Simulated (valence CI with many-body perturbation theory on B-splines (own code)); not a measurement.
## Hyperfine factors and g values of Th⁴⁰⁺

Computed by valence CI with perturbative core correlation (CI+MBPT): four valence electrons over a frozen Dirac-Fock core [Kr] 4d10, a basis of 7 s, 7 p, 7 d, 7 f, 4 g, 2 h functions for each j, with the one-electron correlation potential Σ1, the two-electron term Σ2, the three-electron term Σ3, Breit, model QED; selected CI, second order for the rest, scaled by the run's own slope (own B-spline code, finite nucleus).

The last digits are not significant, and no measured levels were compared; by estimate large intervals hold to a few tenths of a per cent, small ones and those within an open d or f shell to about a per cent. Excitations out of the core, of the other parity, are not computed and may begin above about 236 eV (a cautious bound); beyond it only levels of the ground parity were kept, without lifetimes.

A/g_I is the dipole constant over the nuclear g factor μ/I (μ in nuclear magnetons, uniformly magnetised nucleus), B/Q the quadrupole constant per barn. Both hold the static response of the core; the bare values leave it out. Large factors of s and p1/2 electrons are usually good to 5 to 10 %; those of open d and f shells near neutrality can be off by tens of per cent, and small factors of p3/2, d and f electrons come from cancelling terms and can be off by a factor of two or in sign, in half-filled shells by more. B is blank for J = 1/2, where it vanishes, and for nearly pure S terms. Energies count from the lowest level. Levels with J = 0 are left out.

Levels are named by their leading jj configuration (3d3/2^4 stands for four electrons in 3d with j = 3/2), which in mixed levels can hold well under half, so a name can repeat and another be missing. Letters in brackets count levels of one name in rising energy.

| Level | E (cm⁻¹) | g | A/g_I (MHz) | A/g_I bare | B/Q (MHz/b) | B/Q bare |
| --- | --- | --- | --- | --- | --- | --- |
| (4f5/2^4) J=4 | 0.0 | 0.731 | 11600 | 11100 | -7480 | -6850 |
| (4f5/2^4) J=2 | 44604 | 0.867 | 10800 | 10700 | 7360 | 6750 |
| (4f5/2^3 4f7/2) J=5 [a] | 73291 | 0.930 | 8750 | 8730 | -5500 | -5060 |
| (4f5/2^3 4f7/2) J=4 [a] | 102410 | 0.969 | 8960 | 9130 | -8270 | -7530 |
| (4f5/2^3 4f7/2) J=6 [a] | 106590 | 0.988 | 8240 | 8410 | -1400 | -1330 |
| (4f5/2^3 4f7/2) J=1 [a] | 109020 | 0.218 | 21400 | 19800 | 1720 | 1560 |
| (4f5/2^3 4f7/2) J=7 | 117670 | 1.006 | 8180 | 8420 | 4370 | 3880 |
| (4f5/2^3 4f7/2) J=3 [a] | 121030 | 0.994 | 8500 | 8720 | -6060 | -5520 |
| (4f5/2^3 4f7/2) J=2 [a] | 123890 | 0.744 | 12000 | 11600 | -4100 | -3690 |
| (4f5/2^3 4f7/2) J=8 | 124650 | 1.019 | 8080 | 8350 | 10400 | 9270 |
| (4f5/2^3 4f7/2) J=3 [b] | 128780 | 1.035 | 7240 | 7480 | 7790 | 7120 |
| (4f5/2^3 4f7/2) J=2 [b] | 135500 | 1.390 | 2460 | 3660 | -2650 | -2530 |
| (4f5/2^3 4f7/2) J=5 [b] | 151780 | 1.086 | 6840 | 7260 | 45.9 | -125 |
| (4f5/2^3 4f7/2) J=4 [b] | 173400 | 1.172 | 5510 | 6130 | 12700 | 11500 |
| (4f5/2^2 4f7/2^2) J=6 [a] | 174950 | 0.974 | 7800 | 7850 | -1530 | -1390 |
| (4f5/2^2 4f7/2^2) J=7 [a] | 190490 | 1.042 | 7130 | 7400 | 1420 | 1220 |
| (4f5/2^3 4f7/2) J=1 [b] | 195010 | 1.492 | -1500 | -315 | 3440 | 3110 |
| (4f5/2^3 4f7/2) J=4 [c] | 200600 | 1.122 | 6110 | 6600 | -1150 | -1150 |
| (4f5/2^2 4f7/2^2) J=8 [a] | 200940 | 1.069 | 6950 | 7310 | 5890 | 5220 |
| (4f5/2^2 4f7/2^2) J=4 [a] | 208480 | 1.003 | 8200 | 8420 | -7490 | -6770 |
| (4f5/2^2 4f7/2^2) J=2 [a] | 211890 | 1.177 | 4970 | 5570 | 5180 | 4740 |
| (4f5/2^2 4f7/2^2) J=5 [a] | 212220 | 1.154 | 5920 | 6520 | 8330 | 7550 |
| (4f5/2^3 4f7/2) J=6 [b] | 213240 | 1.107 | 6820 | 7330 | 8460 | 7560 |
| (4f5/2^2 4f7/2^2) J=3 [a] | 215210 | 0.962 | 8140 | 8190 | -4930 | -4520 |
| (4f5/2^2 4f7/2^2) J=5 [b] | 216870 | 1.095 | 6110 | 6490 | 4720 | 4210 |
| (4f5/2^2 4f7/2^2) J=2 [b] | 217490 | 1.139 | 4660 | 5050 | 1120 | 933 |
| (4f5/2^2 4f7/2^2) J=3 [b] | 221720 | 1.204 | 4790 | 5490 | -586 | -566 |
| (4f5/2^2 4f7/2^2) J=1 [a] | 224070 | 1.021 | 8110 | 8400 | -976 | -915 |
| (4f5/2^2 4f7/2^2) J=9 | 231250 | 1.035 | 7370 | 7640 | 17600 | 15900 |
| (4f5/2^2 4f7/2^2) J=8 [b] | 232680 | 1.009 | 7730 | 7930 | 9200 | 8410 |
| (4f5/2^2 4f7/2^2) J=2 [c] | 236090 | 1.223 | 4510 | 5250 | 1550 | 1410 |
| (4f5/2^2 4f7/2^2) J=4 [b] | 236700 | 1.181 | 4450 | 5010 | 1440 | 1200 |
| (4f5/2^2 4f7/2^2) J=5 [c] | 239430 | 1.059 | 7490 | 7870 | -2930 | -2660 |
| (4f5/2^2 4f7/2^2) J=2 [d] | 243880 | 0.805 | 11800 | 11600 | 1130 | 1100 |
| (4f5/2^2 4f7/2^2) J=6 [b] | 244180 | 1.044 | 7230 | 7520 | 450 | 376 |
| (4f5/2^2 4f7/2^2) J=7 [b] | 253680 | 1.054 | 7380 | 7730 | 4920 | 4460 |
| (4f5/2^2 4f7/2^2) J=3 [c] | 258640 | 1.119 | 5810 | 6260 | 6020 | 5470 |
| (4f5/2^2 4f7/2^2) J=6 [c] | 260730 | 1.058 | 7170 | 7520 | -1780 | -1670 |

Question: Take the isotope of mass number 229, with I = 5/2, μ = 0.46 μN and Q = 3.11 b. What is the hyperfine structure of (4f5/2^3 4f7/2) J=1 [a]?

Answer: From the table A = 3940 MHz, B = 5350 MHz. Shifts from the centre of gravity in MHz: F = 3/2: -10000, F = 5/2: -8220, F = 7/2: 11200.

Timing: the run behind this took 3 min on one thread of Intel Xeon at 2.3 GHz. The host was shared, so the time is rough.
